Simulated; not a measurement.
`C[Se]B(C)F` + `C=N` → `C=NC` + `C[Se]BF`  (substitution at a C–B bond)

Gas-phase electronic energies from the program, PBE0-D4/def2-TZVP geometries. CBS: MP2 limit from def2 TZ/QZ plus the TZ coupled-cluster correction, frozen cores. This one scheme is used for every species. DFT in def2-TZVPP. For Se outer-core shells are correlated without core-valence functions, which leaves a few kJ/mol of doubt a bond. Scalar relativity is left out up to krypton. Each species was taken in one conformer, which may not be the lowest.

`C[Se]B(C)F`:

Cartesian coordinates in Å:
```
C -1.513 0.500 0.981
Se -0.012 -0.468 1.762
B 1.153 -0.651 0.221
C 0.889 -0.127 -1.223
F 2.296 -1.291 0.472
H -2.224 0.669 1.788
H -1.984 -0.096 0.203
H -1.182 1.457 0.585
H -0.108 0.278 -1.391
H 1.617 0.659 -1.454
H 1.068 -0.931 -1.944
```

`C=N`:

Cartesian coordinates in Å:
```
C -0.175 0.167 0.306
N 0.117 0.102 -0.918
H 0.154 -0.549 1.068
H -0.801 0.991 0.655
H 0.704 -0.711 -1.111
```

`C=NC`:

```xyz
8

C     0.019    0.829    1.000
N    -0.048    0.737   -0.251
C    -0.021   -0.578   -0.834
H     0.098   -0.044    1.666
H    -0.001    1.813    1.467
H     0.066   -1.388   -0.094
H    -0.931   -0.727   -1.421
H     0.818   -0.642   -1.533
```

`C[Se]BF`:

Z-matrix (Å, degrees):
```
C
Se 1 1.951
H 1 1.088 2 109.1
H 1 1.088 2 108.7 3 120.1
H 1 1.088 2 108.8 3 -120.1
B 2 1.922 1 98.6 3 0.7
F 6 1.322 2 119.1 1 179.9
H 6 1.198 2 121.2 1 -0.1
```

```csv
level,ΔE (kJ/mol)
r2SCAN0-D4,66.6
ωB97M-V,67.0
PBE-QIDH,64.7
PBE0,61.6
LC-ωPBE,65.4
HF/def2-SVP,59.3
HF/def2-TZVPP,60.0
SCS-MP2/def2-QZVPP,62.5
```

Problem. What does CCSD(T)/CBS give? (Estimate.)

Solution. The program gave: +65.8 kJ/mol. The listed levels differ from it by 0.8, 1.2, -1.1, -4.2, -0.4, -6.5, -5.8, -3.3 kJ/mol.

Largest T1 diagnostic among the species: 0.012.

At CCSD(T), def2-SVP lies −7.1 kJ/mol from the extrapolated value and def2-TZVPP −1.1 kJ/mol. In def2-TZVPP, CCSD(T) changes the Hartree–Fock value by +4.7 kJ/mol (the triples alone add −0.5 kJ/mol) and MP2 changes it by +5.5 kJ/mol.

CCSD(T)/CBS has its own doubt, a few kJ/mol and more with outer-core shells, so smaller differences from it don't rank the levels.

Wall times of runs on species here (5 to 11 atoms): PBE0-D4/def2-TZVPP single point (4 runs), 0.8 to 6 s each; r2SCAN0-D4/def2-TZVPP single point (4 runs), 2 to 9.5 s each; wB97M-V/def2-TZVPP single point (4 runs), 3.5 to 22 s each; MP2/def2-QZVPP single point (3 runs), 12 to 51 s each; PBE0-D4/def2-TZVP relaxation (4 runs), 8.5 to 46 s each; PBE0-D4/def2-TZVP vibrational analysis (4 runs), 11 s to 5.4 min each. They ran on 2 to 4 threads (processor not recorded). The program was a development build.
